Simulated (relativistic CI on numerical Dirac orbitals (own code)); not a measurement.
**Sensitivity of the levels of Es LXXXI to α and to the nuclear radius**

These numbers are calculated, not measured: Dirac-Coulomb-Breit CI, KLI orbitals optimised for each configuration, derivatives by finite differences, unscaled Slater integrals, QED left out (own radial code, finite nucleus).

Configurations in the expansion (outside the closed core [Ne]): 3s2 3p6 3d, 3s2 3p5 3d2, 3s2 3p4 3d3, 3s 3p6 3d2, 3p6 3d3, 3s 3p5 3d3, 3s2 3p6 4s, 3s2 3p6 4p. Levels of other configurations are missing.

With x = (α/α₀)² − 1 an excitation energy changes as ω = ω₀ + qx; K = 2q/ω₀ is the relative enhancement. Terms are leading LS components, so labels can repeat. The field-shift factor is F = δν/δ⟨r²⟩ for the transition from the lowest level.

Lowest level 3s2 3p6 3d 2D_3/2.

```
               Level  ω₀ (cm⁻¹)   q (cm⁻¹)      K  F (GHz/fm²)
   3s2 3p6 3d 2D_5/2    2402787  2.498e+06   2.08          265
 3s2 3p5 3d2 4D°_3/2    3091764     322900  0.209          176
 3s2 3p5 3d2 4D°_1/2    3148796     352700  0.224          180
 3s2 3p5 3d2 4F°_5/2    3175026     315800  0.199          183
 3s2 3p5 3d2 2G°_7/2    3186478     293300  0.184          186
 3s2 3p5 3d2 2P°_3/2    3490451     355800  0.204          191
 3s2 3p5 3d2 4D°_5/2    5415017  2.805e+06   1.04          444
 3s2 3p5 3d2 4G°_9/2    5457585  2.772e+06   1.02          466
 3s2 3p5 3d2 4F°_7/2    5506145  2.793e+06   1.01          460
 3s2 3p5 3d2 4D°_3/2    5556602  2.816e+06   1.01          439
 3s2 3p5 3d2 4P°_5/2    5573369  2.801e+06   1.01          449
3s2 3p5 3d2 2H°_11/2    5579728  2.751e+06  0.986          472
 3s2 3p5 3d2 2G°_7/2    5598684  2.784e+06  0.994          448
 3s2 3p5 3d2 2S°_1/2    5685178  2.818e+06  0.991          436
 3s2 3p5 3d2 2F°_7/2    5734595    2.8e+06  0.976          449
 3s2 3p5 3d2 4D°_5/2    5757611  2.815e+06  0.978          452
 3s2 3p5 3d2 2G°_9/2    5786943  2.785e+06  0.963          453
 3s2 3p5 3d2 4S°_3/2    5805030  2.833e+06  0.976          445
 3s2 3p5 3d2 2D°_3/2    6025937  2.848e+06  0.945          428
 3s2 3p5 3d2 2F°_5/2    6091059  2.814e+06  0.924          462
 3s2 3p5 3d2 2P°_1/2    6157114  2.817e+06  0.915          458
  3s2 3p4 3d3 2D_3/2    6331958     677100  0.214          425
  3s2 3p4 3d3 4P_1/2    6389185     714000  0.223          422
```

At this charge energies of transitions that change n are usually good to better than 1 %, and those within a shell (Δn = 0) to a few per cent.
